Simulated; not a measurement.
Bi4+, configuration [Xe] 4f14 5d9.75 6s1 6d0.25 (fractional occupations, a model configuration). Calculated with a radial shooting solver on a logarithmic mesh with Libxc functionals: Dirac Kohn-Sham, PBEsol, spin-unpolarised, spherical densities, point nucleus; open shells fill j = l - 1/2 first.

Unscreened Slater integrals over Kohn-Sham orbitals (hartree). Large and small components are both included. Empty in this configuration: 6d5/2.

F0(6d3/2,6d3/2): 0.28337
F2(6d3/2,6d3/2): 0.15494
F0(6d3/2,6s1/2): 0.33357
G2(6d3/2,6s1/2): 0.082865
F0(6d3/2,5d5/2): 0.35656
F2(6d3/2,5d5/2): 0.090074
G2(6d3/2,5d5/2): 0.025507
G4(6d3/2,5d5/2): 0.021578
F0(6d3/2,5d3/2): 0.35779
F2(6d3/2,5d3/2): 0.087674
G0(6d3/2,5d3/2): 0.019564
G2(6d3/2,5d3/2): 0.025408
F0(6d3/2,6d5/2): 0.28048
F2(6d3/2,6d5/2): 0.15324
G2(6d3/2,6d5/2): 0.15304
G4(6d3/2,6d5/2): 0.10468
F0(6s1/2,6s1/2): 0.46489
F0(6s1/2,5d5/2): 0.54142
G2(6s1/2,5d5/2): 0.11884
F0(6s1/2,5d3/2): 0.54483
G2(6s1/2,5d3/2): 0.10915
F0(6s1/2,6d5/2): 0.32807
G2(6s1/2,6d5/2): 0.073962
F0(5d5/2,5d5/2): 0.74174
F2(5d5/2,5d5/2): 0.39113
F4(5d5/2,5d5/2): 0.26268
F0(5d5/2,5d3/2): 0.75288
F2(5d5/2,5d3/2): 0.39659
G2(5d5/2,5d3/2): 0.39590
G4(5d5/2,5d3/2): 0.26598
F0(5d5/2,6d5/2): 0.35048
F2(5d5/2,6d5/2): 0.086967
F4(5d5/2,6d5/2): 0.039736
G0(5d5/2,6d5/2): 0.019588
G2(5d5/2,6d5/2): 0.025500
G4(5d5/2,6d5/2): 0.021379
F0(5d3/2,5d3/2): 0.76467
F2(5d3/2,5d3/2): 0.40307
F0(5d3/2,6d5/2): 0.35170
F2(5d3/2,6d5/2): 0.084718
G2(5d3/2,6d5/2): 0.025597
G4(5d3/2,6d5/2): 0.021233
F0(6d5/2,6d5/2): 0.27772
F2(6d5/2,6d5/2): 0.15180
F4(6d5/2,6d5/2): 0.10386

Timing: the calculation behind this needed 0.18 s of wall time on one thread (processor not recorded).
